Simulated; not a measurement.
Program: an electronic-structure code. Geometries: PBE0-D4/def2-TZVP. ΔE: electronic, gas phase. CCSD(T)/CBS adds triple-zeta CCSD(T) − MP2 to the extrapolated MP2 energy (def2 sets, frozen cores). DFT in def2-TZVPP. Each species was taken in one conformer, which may not be the lowest.

`CCSCF` + `C[NH][AlH2]` → `CC[N](C)[AlH2]` + `FCS`  (substitution at a C–S bond)

`CCSCF`:

Cartesian coordinates in Å:
```
C -0.152 1.354 -0.751
C -0.824 -0.004 -0.719
S 0.305 -1.405 -0.531
C 0.761 -1.257 1.180
F 1.707 -0.279 1.427
H -0.894 2.139 -0.922
H 0.360 1.565 0.188
H 0.589 1.401 -1.552
H -1.345 -0.203 -1.660
H -1.573 -0.064 0.076
H -0.118 -1.027 1.788
H 1.183 -2.219 1.478
```

`C[NH][AlH2]`:

Z-matrix (Å, degrees):
```
C
N 1 1.447
H 1 1.097 2 112.3
H 1 1.097 2 112.4 3 121.5
H 1 1.093 2 109.8 3 -119.2
Al 2 1.767 1 128.6 3 119.4
H 2 1.010 1 111.9 3 -60.6
H 6 1.584 2 117.5 1 179.9
H 6 1.584 2 117.5 1 0.1
```

`CC[N](C)[AlH2]`:

```xyz
15

C     0.338    0.383    1.878
C    -0.629   -0.058    0.803
N    -0.064   -0.099   -0.527
C    -1.048   -0.527   -1.498
Al    1.588    0.291   -1.058
H    -0.161    0.389    2.849
H     0.717    1.391    1.689
H     1.197   -0.288    1.946
H    -1.502    0.614    0.805
H    -1.025   -1.054    1.060
H    -0.617   -0.556   -2.501
H    -1.431   -1.531   -1.266
H    -1.911    0.153   -1.522
H     1.841    0.126   -2.613
H     2.708    0.763   -0.045
```

`FCS`:

```xyz
6

F    -0.186    1.387   -0.616
C     0.088    0.376    0.275
S     0.599   -1.141   -0.521
H    -0.801    0.212    0.885
H     0.923    0.687    0.906
H    -0.622   -1.521   -0.929
```

CCSD(T)/CBS gives +28.1 kJ/mol.

Question: Another level gave +28.7 kJ/mol. Which?
A. CCSD/def2-TZVPP
B. revPBE/def2-TZVPP
C. r2SCANh/def2-TZVPP
D. LDA (SPW92)/def2-TZVPP

Answer: C. r2SCANh 28.7, revPBE 33.8, CCSD/def2-TZVPP 24.4, LDA (SPW92) 18.2 kJ/mol.

Largest T1 diagnostic among the species: 0.012.

In def2-TZVPP, CCSD(T) changes the Hartree–Fock value by −6.7 kJ/mol (the triples alone add −0.3 kJ/mol) and MP2 changes it by −3.5 kJ/mol. At CCSD(T), def2-SVP lies −12.6 kJ/mol from the extrapolated value and def2-TZVPP −3.9 kJ/mol.

CCSD(T)/CBS has its own doubt, a few kJ/mol and more with outer-core shells, so smaller differences from it don't rank the levels.

Wall-clock times of runs on species here (6 to 15 atoms): PBE0-D4/def2-TZVPP single point (4 runs), 1.4 to 2.8 s each; CCSD(T)/def2-SVP single point (4 runs), 0.75 to 6 s each; PBE0-D4/def2-TZVP relaxation (4 runs), 13 to 28 s each; CCSD(T)/def2-TZVPP single point (4 runs), 14 s to 8.3 min each; PBE0-D4/def2-TZVP vibrational analysis (4 runs), 38 s to 3 min each. They ran on 2 to 4 threads of Arm Neoverse V1 or Arm Neoverse V2 (where recorded). Some hosts were shared with other jobs. The program was a development build.
